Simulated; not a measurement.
# Nudged elastic band run: C₂H₁₀OSi₃

The input (input.yaml):

```yaml
crystal:
  periodic: [false, false, false]
  atoms:
    - { symbol: C, position_ang: [0.415349, -2.288178, -0.293255] }
    - { symbol: C, position_ang: [0.51278, -1.19903, 0.484169] }
    - { symbol: Si, position_ang: [1.31644, -1.147402, 2.213666] }
    - { symbol: O, position_ang: [0.037712, 0.069402, 0.144183] }
    - { symbol: Si, position_ang: [-0.766704, 0.553918, -1.348349] }
    - { symbol: Si, position_ang: [-1.178891, 2.847457, -1.017769] }
    - { symbol: H, position_ang: [0.808499, -3.239705, 0.04368] }
    - { symbol: H, position_ang: [-0.05189, -2.280294, -1.275475] }
    - { symbol: H, position_ang: [0.304327, -0.718461, 3.234446] }
    - { symbol: H, position_ang: [2.450937, -0.166121, 2.219101] }
    - { symbol: H, position_ang: [1.832723, -2.513616, 2.562645] }
    - { symbol: H, position_ang: [-2.025884, -0.25254, -1.535707] }
    - { symbol: H, position_ang: [0.134965, 0.27726, -2.523581] }
    - { symbol: H, position_ang: [0.114093, 3.572517, -0.789213] }
    - { symbol: H, position_ang: [-1.846971, 3.417116, -2.238884] }
    - { symbol: H, position_ang: [-2.080584, 3.045175, 0.164741] }
basis:
  gaussian: { orbitals: "6-31G" }
hamiltonian:
  xc: b3lyp
  dispersion: d4
neb:
  order_check: false
  images: 5
  f_tol: 0.03
  max_iterations: 49
  initial_path: idpp
  final_atoms:
    - { symbol: C, position_ang: [0.23108868, -2.32306056, -0.20202011] }
    - { symbol: C, position_ang: [0.4426664, -1.21154339, 0.51909234] }
    - { symbol: Si, position_ang: [1.31902232, -1.14645135, 2.21247578] }
    - { symbol: O, position_ang: [0.05060833, 0.07350059, 0.13794228] }
    - { symbol: Si, position_ang: [-0.77412167, 0.55131517, -1.34542121] }
    - { symbol: Si, position_ang: [-1.00940985, 2.88034984, -1.1011417] }
    - { symbol: H, position_ang: [0.56587577, -3.28618484, 0.1630688] }
    - { symbol: H, position_ang: [-0.2748446, -2.32233127, -1.16490517] }
    - { symbol: H, position_ang: [1.74199561, -2.53228317, 2.6067292] }
    - { symbol: H, position_ang: [0.38667671, -0.59351043, 3.2494473] }
    - { symbol: H, position_ang: [2.52545528, -0.25906841, 2.12813027] }
    - { symbol: H, position_ang: [-2.09358299, -0.16888894, -1.45135927] }
    - { symbol: H, position_ang: [0.05900157, 0.15950929, -2.53841597] }
    - { symbol: H, position_ang: [0.33940503, 3.52357168, -0.97341476] }
    - { symbol: H, position_ang: [-1.70334495, 3.44193097, -2.31140274] }
    - { symbol: H, position_ang: [-1.82959061, 3.19064283, 0.11559295] }
```

Run as:

```bash
$ dft run input.yaml --threads 1 --pin off --max-ram 2048MiB --backend cpu --events-out ev --progress --plain --runs-dir out
```

Output, in part (warnings, iteration lines, the closing report on the highest movable image, with atoms numbered from 0):

```
NEB end point (image 0): max|allowed force component| = 1.014e-2 eV/Å (the criterion of neb.relax_end_points is 1.000e-2)
NEB end point (image 6): max|allowed force component| = 9.274e-3 eV/Å (the criterion of neb.relax_end_points is 1.000e-2)
NEB iter   1: max|band force component| = 7.020e-1 eV/Å  barrier→ = 0.1338 eV  barrier← = 0.1339 eV  Δτ_max = 0.1260 Å  (189 SCF iters)
NEB iter   2: max|band force component| = 1.337e-1 eV/Å  barrier→ = 0.0893 eV  barrier← = 0.0894 eV  CI = image 3  Δτ_max = 0.0651 Å  (155 SCF iters)
NEB iter   3: max|band force component| = 7.267e-2 eV/Å  barrier→ = 0.0868 eV  barrier← = 0.0869 eV  CI = image 3  Δτ_max = 0.0236 Å  (146 SCF iters)
NEB iter   4: max|band force component| = 4.240e-2 eV/Å  barrier→ = 0.0866 eV  barrier← = 0.0867 eV  CI = image 3  Δτ_max = 0.0451 Å  (147 SCF iters)
NEB iter   5: max|band force component| = 3.511e-2 eV/Å  barrier→ = 0.0865 eV  barrier← = 0.0866 eV  CI = image 3  Δτ_max = 0.0565 Å  (145 SCF iters)
NEB iter   6: max|band force component| = 5.780e-2 eV/Å  barrier→ = 0.0865 eV  barrier← = 0.0866 eV  CI = image 3  Δτ_max = 0.0257 Å  (142 SCF iters)
NEB iter   7: max|band force component| = 3.354e-2 eV/Å  barrier→ = 0.0865 eV  barrier← = 0.0866 eV  CI = image 3  Δτ_max = 0.0131 Å  (116 SCF iters)
NEB iter   8: max|band force component| = 2.415e-2 eV/Å  barrier→ = 0.0865 eV  barrier← = 0.0866 eV  CI = image 3  Δτ_max = 0.0000 Å  (254 SCF iters)
Total energy: -27913.52344829 eV, -1025.8030662589 hartree
Atom 0 at    -0.191741    -2.319331     0.003858 Å, force     0.000713     0.001551    -0.002204 eV/Å
Atom 1 at     0.212159    -1.206371     0.634304 Å, force     0.001040     0.004215     0.001336 eV/Å
Atom 2 at     1.070265    -1.171946     2.349532 Å, force     0.000201    -0.000699     0.002200 eV/Å
Atom 3 at     0.064285     0.086776     0.127716 Å, force     0.000429    -0.003777     0.000203 eV/Å
Atom 4 at    -0.651939     0.559657    -1.411990 Å, force    -0.000816     0.000463     0.000423 eV/Å
Atom 5 at    -0.460538     2.905220    -1.385414 Å, force     0.000071    -0.000344    -0.001331 eV/Å
Atom 6 at    -0.044799    -3.293276     0.456249 Å, force    -0.000520    -0.000170     0.000268 eV/Å
Atom 7 at    -0.676342    -2.312071    -0.969684 Å, force     0.000049    -0.001081     0.001090 eV/Å
Atom 8 at     0.182041    -1.791369     3.392624 Å, force     0.001064     0.000538    -0.001463 eV/Å
Atom 9 at     1.371216     0.243184     2.728163 Å, force    -0.000683    -0.002248    -0.000406 eV/Å
Atom 10 at     2.348569    -1.962667     2.311677 Å, force    -0.001584     0.001085     0.000048 eV/Å
Atom 11 at    -2.079505     0.081741    -1.482097 Å, force    -0.000100    -0.000046     0.000116 eV/Å
Atom 12 at     0.102147    -0.085718    -2.546003 Å, force     0.000016     0.000449    -0.000270 eV/Å
Atom 13 at     0.980984     3.303693    -1.276486 Å, force    -0.000051    -0.000144    -0.000328 eV/Å
Atom 14 at    -1.024578     3.467335    -2.661066 Å, force    -0.000333     0.000912     0.000097 eV/Å
Atom 15 at    -1.225323     3.472641    -0.226985 Å, force     0.000503    -0.000704     0.000221 eV/Å
Dipole moment:    -0.128438    -0.010276    -0.261098 e Å
```

The forces met the threshold. A vibrational analysis at the climbing image gives one clearly imaginary mode, 139i cm⁻¹: a first-order saddle point. Limits of this set-up: no polarisation functions.

Final band (atoms are numbered from 1 in the order of the input):

```csv
image,path coordinate (Å),energy (eV),dihedral O4–C2–Si3–H9 (°)
0,0.00,0.000,60
1,0.85,0.015,74
2,1.70,0.059,96
3,2.55,0.087,121
4,3.40,0.058,145
5,4.26,0.014,167
6,5.11,0.000,-180
```

Run time: 5.7 min on 1 thread of Arm Neoverse V1, on a shared host, peak memory 0.23 GiB.
